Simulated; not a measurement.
Relaxation of diboron tetrachloride (intended: SMILES ClB(Cl)B(Cl)Cl; every atom displaced at random, sigma 0.10 A). Method: B3LYP (VWN5)/def2-TZVP, restricted as run.

Input:
```yaml
crystal:
  periodic: [false, false, false]
  atoms:
    - { symbol: Cl, position_ang: [-1.6504, -1.3655, 0.7782] }
    - { symbol: B, position_ang: [-0.7379, -0.0848, -0.1117] }
    - { symbol: Cl, position_ang: [-1.7513, 0.9923, -0.9009] }
    - { symbol: B, position_ang: [0.6764, 0.1153, -0.0634] }
    - { symbol: Cl, position_ang: [1.8508, -1.1981, -0.7021] }
    - { symbol: Cl, position_ang: [1.6124, 1.5408, 0.9999] }
basis:
  gaussian: { orbitals: def2-TZVP }
hamiltonian:
  xc: b3lyp5
magnetization:
  spin_polarized: false
relax:
  f_tol: 0.004
  max_steps: 150
  escape_saddle: false
```

Output:

```
[...]
reference -51441.04710642 eV, -1890.4236131669 hartree; 39, 39 occupied and 171, 171 virtual orbitals, 1390 factors
relax step   1: F+E_penalty+E_count = -51441.04682017 eV  Δ(F+E_penalty+E_count) = +0.000e0 eV  max|allowed force component| = 1.126e1 eV/Å  Δτ_max = 0.0000 Å  (28 SCF iters, accepted)
these checks for a lower state are left out or cut short: starts, cluster_reference, orbital_swaps, neighbouring_geometries, increment
integrals: 0.18 GiB planned
1390 factors; their error is unknown
mean field: 1.46 GiB planned
mean field -51442.42692524 eV, -1890.4743205733 hartree, gradient 2.0e-5 eV, S^2 0.000000; 0 other end points of the search recorded, 0 dependent functions left out
the calculation of the forces begins
reference -51442.42721162 eV, -1890.4743310975 hartree; 39, 39 occupied and 171, 171 virtual orbitals, 1390 factors
relax step   2: F+E_penalty+E_count = -51442.42692524 eV  Δ(F+E_penalty+E_count) = -1.380e0 eV  max|allowed force component| = 4.117e0 eV/Å  Δτ_max = 0.1944 Å  (35 SCF iters, accepted)
these checks for a lower state are left out or cut short: starts, cluster_reference, orbital_swaps, neighbouring_geometries, increment
integrals: 0.18 GiB planned
1390 factors; their error is unknown
mean field: 1.47 GiB planned
mean field evaluation 32: about -51442.7773 eV, gradient 8.0e-6 eV
mean field -51442.77730002 eV, -1890.4871966089 hartree, gradient 8.0e-6 eV, S^2 0.000000; 0 other end points of the search recorded, 0 dependent functions left out
the calculation of the forces begins
reference -51442.77758378 eV, -1890.4872070368 hartree; 39, 39 occupied and 171, 171 virtual orbitals, 1390 factors
relax step   3: F+E_penalty+E_count = -51442.77730002 eV  Δ(F+E_penalty+E_count) = -3.504e-1 eV  max|allowed force component| = 8.543e-1 eV/Å  Δτ_max = 0.1815 Å  (37 SCF iters, accepted)
these checks for a lower state are left out or cut short: starts, cluster_reference, orbital_swaps, neighbouring_geometries, increment
integrals: 0.18 GiB planned
1390 factors; their error is unknown
mean field: 1.46 GiB planned
mean field -51442.82208822 eV, -1890.4888425447 hartree, gradient 1.7e-5 eV, S^2 0.000000; 0 other end points of the search recorded, 0 dependent functions left out
the calculation of the forces begins
reference -51442.82237412 eV, -1890.4888530514 hartree; 39, 39 occupied and 171, 171 virtual orbitals, 1390 factors
relax step   4: F+E_penalty+E_count = -51442.82208822 eV  Δ(F+E_penalty+E_count) = -4.479e-2 eV  max|allowed force component| = 9.797e-2 eV/Å  Δτ_max = 0.0960 Å  (30 SCF iters, accepted)
these checks for a lower state are left out or cut short: starts, cluster_reference, orbital_swaps, neighbouring_geometries, increment
integrals: 0.18 GiB planned
1390 factors; their error is unknown
mean field: 1.46 GiB planned
mean field -51442.81895558 eV, -1890.4887274225 hartree, gradient 8.7e-6 eV, S^2 0.000000; 0 other end points of the search recorded, 0 dependent functions left out
the calculation of the forces begins
reference -51442.81924096 eV, -1890.4887379101 hartree; 39, 39 occupied and 171, 171 virtual orbitals, 1390 factors
relax step   5: F+E_penalty+E_count = -51442.81895558 eV  Δ(F+E_penalty+E_count) = +3.133e-3 eV  max|allowed force component| = 2.091e-1 eV/Å  Δτ_max = 0.0310 Å  (30 SCF iters, rejected (line search))
these checks for a lower state are left out or cut short: starts, cluster_reference, orbital_swaps, neighbouring_geometries, increment
integrals: 0.18 GiB planned
1390 factors; their error is unknown
mean field: 1.47 GiB planned
mean field -51442.82387834 eV, -1890.4889083306 hartree, gradient 8.5e-6 eV, S^2 0.000000; 0 other end points of the search recorded, 0 dependent functions left out
the calculation of the forces begins
reference -51442.82416381 eV, -1890.4889188215 hartree; 39, 39 occupied and 171, 171 virtual orbitals, 1390 factors
relax step   6: F+E_penalty+E_count = -51442.82387834 eV  Δ(F+E_penalty+E_count) = -1.790e-3 eV  max|allowed force component| = 3.161e-2 eV/Å  Δτ_max = 0.0149 Å  (31 SCF iters, accepted)
these checks for a lower state are left out or cut short: starts, cluster_reference, orbital_swaps, neighbouring_geometries, increment
integrals: 0.18 GiB planned
1390 factors; their error is unknown
mean field: 1.46 GiB planned
mean field -51442.82479498 eV, -1890.4889420166 hartree, gradient 8.4e-6 eV, S^2 0.000000; 0 other end points of the search recorded, 0 dependent functions left out
the calculation of the forces begins
reference -51442.82508036 eV, -1890.4889525039 hartree; 39, 39 occupied and 171, 171 virtual orbitals, 1390 factors
relax step   7: F+E_penalty+E_count = -51442.82479498 eV  Δ(F+E_penalty+E_count) = -9.166e-4 eV  max|allowed force component| = 5.321e-3 eV/Å  Δτ_max = 0.0386 Å  (31 SCF iters, accepted)
these checks for a lower state are left out or cut short: starts, cluster_reference, orbital_swaps, neighbouring_geometries, increment
integrals: 0.18 GiB planned
1390 factors; their error is unknown
mean field: 1.46 GiB planned
mean field evaluation 64: about -51442.8250 eV, gradient 1.5e-1 eV
mean field -51442.82502722 eV, -1890.4889505512 hartree, gradient 8.3e-6 eV, S^2 0.000000; 0 other end points of the search recorded, 0 dependent functions left out
the calculation of the forces begins
reference -51442.82531261 eV, -1890.4889610389 hartree; 39, 39 occupied and 171, 171 virtual orbitals, 1390 factors
relax step   8: F+E_penalty+E_count = -51442.82502722 eV  Δ(F+E_penalty+E_count) = -2.322e-4 eV  max|allowed force component| = 1.594e-2 eV/Å  Δτ_max = 0.0308 Å  (31 SCF iters, accepted)
these checks for a lower state are left out or cut short: starts, cluster_reference, orbital_swaps, neighbouring_geometries, increment
integrals: 0.18 GiB planned
1390 factors; their error is unknown
mean field: 1.46 GiB planned
mean field -51442.82504792 eV, -1890.4889513119 hartree, gradient 8.3e-6 eV, S^2 0.000000; 0 other end points of the search recorded, 0 dependent functions left out
the calculation of the forces begins
reference -51442.82533331 eV, -1890.4889617998 hartree; 39, 39 occupied and 171, 171 virtual orbitals, 1390 factors
relax step   9: F+E_penalty+E_count = -51442.82504792 eV  Δ(F+E_penalty+E_count) = -2.070e-5 eV  max|allowed force component| = 1.225e-2 eV/Å  Δτ_max = 0.0060 Å  (32 SCF iters, accepted)
these checks for a lower state are left out or cut short: starts, cluster_reference, orbital_swaps, neighbouring_geometries, increment
integrals: 0.18 GiB planned
1390 factors; their error is unknown
mean field: 1.46 GiB planned
mean field -51442.82504951 eV, -1890.4889513702 hartree, gradient 2.0e-5 eV, S^2 0.000000; 0 other end points of the search recorded, 0 dependent functions left out
the calculation of the forces begins
reference -51442.82533491 eV, -1890.4889618585 hartree; 39, 39 occupied and 171, 171 virtual orbitals, 1390 factors
relax step  10: F+E_penalty+E_count = -51442.82504951 eV  Δ(F+E_penalty+E_count) = -1.587e-6 eV  max|allowed force component| = 4.510e-3 eV/Å  Δτ_max = 0.0032 Å  (23 SCF iters, accepted)
these checks for a lower state are left out or cut short: starts, cluster_reference, orbital_swaps, neighbouring_geometries, increment
integrals: 0.18 GiB planned
1390 factors; their error is unknown
mean field: 1.46 GiB planned
mean field -51442.82505430 eV, -1890.4889515465 hartree, gradient 7.7e-6 eV, S^2 0.000000; 0 other end points of the search recorded, 0 dependent functions left out
the calculation of the forces begins
reference -51442.82533971 eV, -1890.4889620349 hartree; 39, 39 occupied and 171, 171 virtual orbitals, 1390 factors
relax step  11: F+E_penalty+E_count = -51442.82505430 eV  Δ(F+E_penalty+E_count) = -4.798e-6 eV  max|allowed force component| = 1.225e-4 eV/Å  Δτ_max = 0.0013 Å  (24 SCF iters, accepted)
integrals: 0.18 GiB planned
1390 factors; their error is unknown
mean field: 1.46 GiB planned
mean field evaluation 96: about -51442.7082 eV, gradient 5.0e-2 eV
mean field -51442.82505430 eV, -1890.4889515465 hartree, gradient 8.2e-6 eV, S^2 0.000000; 1 other end points of the search recorded, 0 dependent functions left out
the calculation of the forces begins
reference -51442.82533971 eV, -1890.4889620349 hartree; 39, 39 occupied and 171, 171 virtual orbitals, 1390 factors
Total energy: -51442.82533971 eV, -1890.4889620349 hartree
Atom 0 at    -1.678790    -1.189745     1.016807 Å, force    -0.000089    -0.000073    -0.000030 eV/Å
Atom 1 at    -0.837718    -0.078389    -0.045349 Å, force     0.000053    -0.000058     0.000063 eV/Å
Atom 2 at    -1.751784     0.868552    -1.202259 Å, force     0.000101     0.000050     0.000012 eV/Å
Atom 3 at     0.837715     0.078456     0.045247 Å, force    -0.000031    -0.000074     0.000050 eV/Å
Atom 4 at     1.873883    -0.939827    -0.934613 Å, force    -0.000058     0.000032    -0.000021 eV/Å
Atom 5 at     1.556694     1.260953     1.120166 Å, force     0.000025     0.000123    -0.000073 eV/Å
Dipole moment:    -0.000002     0.000020    -0.000033 e Å
```

Vibrations at the relaxed geometry, end of the output:

```
mean field -51442.82502289 eV, -1890.4889503922 hartree, gradient 1.6e-6 eV, S^2 0.000000; 0 other end points of the search recorded, 0 dependent functions left out
the calculation of the forces begins
reference -51442.82531107 eV, -1890.4889609823 hartree; 39, 39 occupied and 171, 171 virtual orbitals, 1390 factors
Total energy: -51442.82533873 eV, -1890.4889619990 hartree
Atom 0 at    -1.678790    -1.189745     1.016807 Å, force    -0.000118    -0.000112     0.000006 eV/Å
Atom 1 at    -0.837718    -0.078389    -0.045349 Å, force     0.000168    -0.000054     0.000081 eV/Å
Atom 2 at    -1.751784     0.868552    -1.202259 Å, force     0.000079     0.000090    -0.000020 eV/Å
Atom 3 at     0.837715     0.078456     0.045247 Å, force    -0.000132    -0.000024     0.000062 eV/Å
Atom 4 at     1.873883    -0.939827    -0.934613 Å, force    -0.000005    -0.000039    -0.000073 eV/Å
Atom 5 at     1.556694     1.260953     1.120166 Å, force     0.000008     0.000139    -0.000056 eV/Å
Dipole moment:    -0.000002     0.000019    -0.000032 e Å
Vibrations: 27.45 98.59 98.62 170.02 287.28 397.45 497.27 497.41 723.85 902.36 902.36 1132.60 cm⁻¹, zero-point energy 0.355540 eV
```

Outcome: the intended bonds are there; minimum. Bonds are judged by distance (1.2 times the sum of covalent radii, 1.32 for bridging hydrogen, 1.5 where pieces are held stiffly; atoms across a flat four-ring of two O, N, S or halogen bridges, and doubly bridged s-block atoms, are not joined).
